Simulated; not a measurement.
`[CH3][Al]([OH])[AlH2]` + `C=C=C=N` → `C=C=C=[N][AlH2]` + `[CH3][AlH][OH]` at 700 K and 1 bar (cleavage of the Al–Al bond).

Computed with an electronic-structure code on PBE0-D4/def2-TZVP structures; ΔE is electronic, products minus reactants. CCSD(T)/CBS is the MP2 limit (def2-TZVPP, def2-QZVPP) plus CCSD(T) − MP2 in def2-TZVPP, frozen cores. Each species was taken in one conformer, which may not be the lowest.

```csv
species,CCSD(T)/CBS energy (Eh),H − E (kJ/mol),S (J/(mol·K))
`[CH3][Al]([OH])[AlH2]`,-600.90874,248.3,504.7
`C=C=C=N`,-170.55528,179.3,350.0
`C=C=C=[N][AlH2]`,-413.19818,212.4,445.9
`[CH3][AlH][OH]`,-358.31021,207.1,395.2
```

H − E and S are ideal-gas, rigid-rotor, harmonic terms from PBE0-D4/def2-TZVP, for one conformer and one mirror image of each species. 1 Eh = 2625.50 kJ/mol, R = 8.31446 J/(mol·K).

Question: By hand: ΔE, ΔH, ΔS and ΔG.

Answer: ΔE = (-413.19818) + (-358.31021) − (-600.90874) − (-170.55528) = -0.04437 Eh = -116.5 kJ/mol. Δ(H − E) = 212.4 + 207.1 − 248.3 − 179.3 = -8.1, so ΔH = -124.6 kJ/mol. ΔS = 445.9 + 395.2 − 504.7 − 350.0 = -13.6 J/(mol·K). ΔG = -124.6 − 700 × (-13.6)/1000 = -115.1 kJ/mol.

Question: By hand: the equilibrium constant, and the temperature at which ΔG would vanish if ΔH and ΔS stayed fixed.

Answer: log₁₀ K = −ΔG/(RT ln 10) = 8.6. ΔG = 0 at ΔH/ΔS = 9162 K, far beyond where these terms or the molecules hold.

The number of gas molecules stays the same, so ΔS is small and ΔH decides. A doubt of 5 kJ/mol in ΔE shifts log₁₀ K by 0.4 here. Other conformers and mirror images would add mixing entropy, several J/(mol·K) or more a flexible species. Modes under 60 cm⁻¹, often nearly free rotors, make the harmonic entropy too high. These are equilibria of isolated gas molecules and say nothing of rates. Largest T1 diagnostic: 0.016 (customary marks: 0.02 for closed shells, 0.045 for open ones).

Wall-clock times of runs on species here (7 to 10 atoms): PBE0-D4/def2-TZVPP single point (4 runs), 1.8 to 3.9 s each; MP2/def2-QZVPP single point (4 runs), 12 to 26 s each; PBE0-D4/def2-TZVP relaxation (4 runs), 19 s to 3.6 min each; CCSD(T)/def2-TZVPP single point (4 runs), 27 s to 1.8 min each; PBE0-D4/def2-TZVP vibrational analysis (4 runs), 52 s to 2.8 min each. They ran on 2 threads of Arm Neoverse V1 or Arm Neoverse V2 (where recorded). Some hosts were shared, so the times are rough. The program was a development build.
